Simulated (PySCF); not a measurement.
Unrelated species, one level of theory. Computed, not measured: TDDFT B3LYP/def2-SVPD, vertical, gas phase, core orbitals frozen in the response in PySCF 2.14.0, density-fitted response routines. Geometries: GFN2-xTB; one conformer of each isolated species. Triplets are in the Tamm–Dancoff approximation. Ions are computed without counter-ions or solvent.

Problem. Rank by computed lowest singlet excitation energy, highest first.
A. `COCP(C)CP`
B. `C#C[P@@H+](C)CPC`
C. `F[SiH2]CCl`
D. `CO[Si@@H]([SiH3])C#N`
E. `CS[C@](C)(F)[SiH3]`

Solution. C (6.42 eV), D (6.04 eV), A (5.62 eV), E (5.31 eV), B (4.98 eV).

```tsv
SMILES	S1 (eV)	HOMO (eV)	gap (eV)	first f ≥ 0.01 (nm)	T1 (eV)	S1 mainly
F[SiH2]CCl	6.42	-8.21	7.55	193	5.89	H→L (97%)
CO[Si@@H]([SiH3])C#N	6.04	-8.49	7.09	205	5.59	H→L (96%)
COCP(C)CP	5.62	-6.23	6.48	221	5.06	H→L (90%)
CS[C@](C)(F)[SiH3]	5.31	-6.43	6.46	218	4.94	H→L (94%)
C#C[P@@H+](C)CPC	4.98	-11.02	5.70	204	4.78	H→L (93%)
```

H and L stand for HOMO and LUMO.

Mean S1 by what the SMILES shows (count): single bonds only 5.78 eV (3); a double or triple bond but no aromatic ring 5.51 eV (2).

- `F[SiH2]CCl`: Löwdin shares by element: HOMO chlorine 61%, carbon 20%, silicon 9%; LUMO silicon 28%, chlorine 26%, carbon 15%, fluorine 8% (atoms not listed hold the other 23%).
- `CO[Si@@H]([SiH3])C#N`: Löwdin shares by element: HOMO oxygen 33%, silicon 29%, hydrogen 11% or more (atoms not listed hold the other 26%); LUMO silicon 40%, carbon 19% or more, nitrogen 17% (atoms not listed hold the other 23%).
- `COCP(C)CP`: Löwdin shares by element: HOMO phosphorus 48%, oxygen 17%, carbon 8% or more (atoms not listed hold the other 28%); LUMO phosphorus 29%, carbon 19% or more (atoms not listed hold the other 52%).
- `CS[C@](C)(F)[SiH3]`: Löwdin shares by element: HOMO sulfur 70%, carbon 17% or more; LUMO sulfur 34%, silicon 17%, carbon 12% or more, hydrogen 5% or more (atoms not listed hold the other 32%).
- `C#C[P@@H+](C)CPC`: Löwdin shares by element: HOMO phosphorus 61% or more, carbon 22% or more, hydrogen 7% or more; LUMO carbon 52% or more, phosphorus 22% or more, hydrogen 8% or more (atoms not listed hold the other 18%).

Cost: 5 timed runs behind this (TDDFT B3LYP/def2-SVPD; inputs of 8 to 19 atoms) took 5.5 to 93 s of wall time each (median 32 s), on one thread of various Arm Neoverse and Intel Xeon processors (where recorded). Some hosts were shared, so the times are rough.
